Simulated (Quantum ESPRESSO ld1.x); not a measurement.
Species: the berkelium ion Bk39+. Configuration: [Kr] 4d10 4f12. Method: scalar-relativistic Kohn-Sham, LDA (Slater exchange, Perdew-Wang correlation), spin-polarised, spherical densities, point nucleus; open shells are filled with parallel spins first; computed with ld1.x of Quantum ESPRESSO 7.5.

Normalised radial functions P(r) = r R(r), r in bohr:

```
   r/bohr * 5s up, o 5d down (the largest magnitude, 1.57, reaches the edge; | marks zero, & curves that meet)
 0.000588                             o  *
0.0008773                             o  *
 0.001298                             o   *
 0.001921                             o    *
 0.002844                             o     *
 0.004208                             o     *
 0.006228                             o     *
 0.009217                             o   *
  0.01375                             *o
  0.02035                        *    | o
  0.03012                    *        |   o
  0.04457                      *      |       o
  0.06596                             |   *       o
  0.09762                             |          o *
   0.1445                            o| *
   0.2155           * o               |
    0.319                    o    *   |
    0.472                             |                 o        *
   0.6986                             |                    *   o
    1.034                             |  *    o
     1.53                             &
```

5s up (empty): eigenvalue -1531.0 eV, 4 radial nodes at r = 0.0139, 0.0580, 0.150, 0.333 bohr, <r> = 0.535 bohr, 90 % of the charge inside 0.744 bohr. 5d down (empty): eigenvalue -1193.0 eV, 2 radial nodes at r = 0.142, 0.368 bohr, <r> = 0.609 bohr, 90 % of the charge inside 0.858 bohr.

Run time: the calculation behind this took 1 s on one thread (processor not recorded).
